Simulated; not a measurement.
Calculated with an electronic-structure code (gas phase, PBE0-D4/def2-TZVP geometries, no zero-point term in ΔE). CCSD(T)/CBS is the MP2 limit (def2-TZVPP, def2-QZVPP) plus CCSD(T) − MP2 in def2-TZVPP, frozen cores. DFT in def2-TZVPP. def2 core potentials past Kr. For In outer-core shells are correlated without core-valence functions, which leaves a few kJ/mol of doubt a bond. One conformer a species, not always the lowest.

Reaction (redistribution): `BS[SiH3]` + `C[CH2][In]([OH])[OH]` → `CCBS[SiH3]` + `[OH][InH][OH]`

(1) Is it downhill or uphill in electronic energy at CCSD(T)/CBS, and by how much? (An estimate is asked.)

(2) What do these levels give: LDA (SPW92), r2SCAN-D4, r2SCANh-D4, B2PLYP, PBE, BHLYP, LC-ωPBE, RPA@PBE/def2-TZVPP, HF/def2-SVP, MP2/def2-SVP, SCS-MP2/def2-TZVPP, MP2/CBS(def2)? (Estimate.)

Largest T1 diagnostic among the species: 0.017.

Results:

(1) Computed: Downhill: ΔE = -21.1 kJ/mol.

(2) The calculation gave: LDA (SPW92) -38.4, r2SCAN-D4 -31.1, r2SCANh-D4 -32.1, B2PLYP -23.1, PBE -26.2, BHLYP -29.3, LC-ωPBE -33.7, RPA@PBE/def2-TZVPP -19.8, HF/def2-SVP -37.6, MP2/def2-SVP -33.0, SCS-MP2/def2-TZVPP -19.9, MP2/CBS(def2) -17.2 kJ/mol.

From PBE to PBE0 (25 % exact exchange), in def2-TZVPP and without D4, ΔE moves by −4.0 kJ/mol. In def2-TZVPP, CCSD(T) changes the Hartree–Fock value by +9.3 kJ/mol (the triples alone add +1.4 kJ/mol) and MP2 changes it by +13.1 kJ/mol. Leaving LDA and LC-ωPBE aside and taking each functional with its dispersion term where it has one, the values, not all of them listed here, spread over 20.6 kJ/mol, from B97M-V to BLYP-D4. LDA lies −12.3 kJ/mol from PBE without D4.

Wall-clock times of runs on species here (6 to 14 atoms): BLYP-D4/def2-TZVPP single point (4 runs), 1.6 to 3.6 s each; r2SCANh-D4/def2-TZVPP single point (4 runs), 3.1 to 6 s each; B97M-V/def2-TZVPP single point (4 runs), 5.5 to 12 s each; CCSD(T)/def2-TZVPP single point (4 runs), 26 s to 15 min each. They ran on 2 to 4 threads of Arm Neoverse V1 (where recorded). Some hosts were shared with other jobs. The program was a development build.
